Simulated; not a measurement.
Reaction (ligand exchange at a Ga–C bond): `C[CH](C)[GaH2]` + H₂Se → `[GaH2][SeH]` + `CCC`

Isolated molecules relaxed with PBE0-D4/def2-TZVP; ΔE leaves out vibrations. CCSD(T)/CBS is the MP2 limit (def2-TZVPP, def2-QZVPP) plus CCSD(T) − MP2 in def2-TZVPP, frozen cores. Functionals use def2-TZVPP. B3LYP here is the variant with VWN-RPA as its local correlation; programs differ in this. For Ga, Se outer-core shells are correlated without core-valence functions, which leaves a few kJ/mol of doubt a bond. Scalar relativity is left out up to krypton.

(1) Is it downhill or uphill in electronic energy at CCSD(T)/CBS, and by how much? (Estimate.)

(2) What do these levels give: BLYP-D4, B97M-V, PBE0-D4, r2SCAN0-D4, ωB97X-V, B3LYP, r2SCANh, r2SCAN0, LC-ωPBE, CCSD/def2-TZVPP, SCS-MP2/def2-QZVPP, HF/CBS(def2)? (Estimate.)

Largest T1 diagnostic among the species: 0.012.

Results:

(1) The calculation gave: Downhill: ΔE = -145.0 kJ/mol.

(2) The calculation gave: BLYP-D4 -144.6, B97M-V -151.2, PBE0-D4 -150.9, r2SCAN0-D4 -155.7, ωB97X-V -147.0, B3LYP -155.5, r2SCANh -155.7, r2SCAN0 -157.2, LC-ωPBE -147.6, CCSD/def2-TZVPP -147.4, SCS-MP2/def2-QZVPP -146.8, HF/CBS(def2) -166.4 kJ/mol.

The D4 term adds +6.7 kJ/mol with B3LYP and +3.7 kJ/mol with PBE0; it sums over pairs of atoms, weighted by their polarisabilities, and B3LYP, whose exchange is more repulsive, gets the larger term. Leaving LDA and LC-ωPBE aside and taking each functional with its dispersion term where it has one, the values, not all of them listed here, spread over 13.1 kJ/mol, from r2SCAN0-D4 to revPBE-D4. LDA lies +6.3 kJ/mol from PBE without D4.

Wall times of runs on species here (3 to 13 atoms): revPBE-D4/def2-TZVPP single point (4 runs), 0.45 to 2.1 s each; PBE0-D4/def2-TZVPP single point (4 runs), 0.56 to 3 s each; B97M-V/def2-TZVPP single point (4 runs), 2.3 to 9 s each; PBE0-D4/def2-TZVP vibrational analysis (4 runs), 4.5 s to 2.5 min each. They ran on 2 to 4 threads of AMD EPYC 7R13 or Arm Neoverse V2 (where recorded). Some hosts were shared with other jobs. The program was a development build.
